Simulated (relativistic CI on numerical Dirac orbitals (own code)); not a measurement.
**Slater and spin-orbit integrals, Ts⁵⁰⁺**

Calculated at this level of theory: Dirac-Coulomb-Breit CI, orbitals from a KLI potential per configuration, a model potential for QED, unscaled Slater integrals (own radial code, finite nucleus).

Slater integrals F^k, G^k are unscaled and averaged over j, outside the closed core [Kr] 4d10; ζ comes from projecting the Hamiltonian with its Breit term on Σ l·s of the shell.

- 4f14 5s2 5p5: ζ(5p) = 1.9281e+06 cm⁻¹; <r>(5p) = 0.4338, <r^2>(5p) = 0.212 (bohr units).
- 4f14 5s2 5p4 5d: F^2(5p,5p) = 235100, ζ(5p) = 1.9301e+06, F^2(5p,5d) = 223930, G^1(5p,5d) = 270450, G^3(5p,5d) = 173740, ζ(5d) = 182180 cm⁻¹; <r>(5p) = 0.4337, <r^2>(5p) = 0.2119, <r>(5d) = 0.4673, <r^2>(5d) = 0.2463 (bohr units).
- 4f14 5s2 5p4 5f: F^2(5p,5p) = 235060, ζ(5p) = 1.9317e+06, F^2(5p,5f) = 218630, G^2(5p,5f) = 201080, G^4(5p,5f) = 142040, ζ(5f) = 36401 cm⁻¹; <r>(5p) = 0.4337, <r^2>(5p) = 0.2119, <r>(5f) = 0.4769, <r^2>(5f) = 0.2583 (bohr units).

Averages of the first 10 configurations, taken without configuration mixing, which lowers the lowest level and can move excited configurations by several eV; other configurations of the list can lie among them:

| Configuration | Parity | States | Average energy above the lowest level (eV) |
| --- | --- | --- | --- |
| 4f14 5s2 5p5 | odd | 6 | 120.1 |
| 4f14 5s2 5p4 5d | even | 150 | 461.3 |
| 4f14 5s 5p6 | even | 2 | 494.9 |
| 4f14 5s2 5p4 5f | odd | 210 | 727.8 |
| 4f14 5s 5p5 5d | odd | 120 | 832.0 |
| 4f14 5s2 5p4 5g | even | 270 | 963.3 |
| 4f14 5s 5p5 5f | even | 168 | 1099.1 |
| 4f14 5s2 5p3 5d 5f | even | 2800 | 1069.9 |
| 4f14 5s2 5p4 6s | even | 30 | 840.7 |
| 4f14 5s 5p5 5g | odd | 216 | 1334.5 |

Timing: the run behind this took 1.6 s (wall time) on one thread of Arm Neoverse N1. The host was shared with other jobs, which can slow a run.
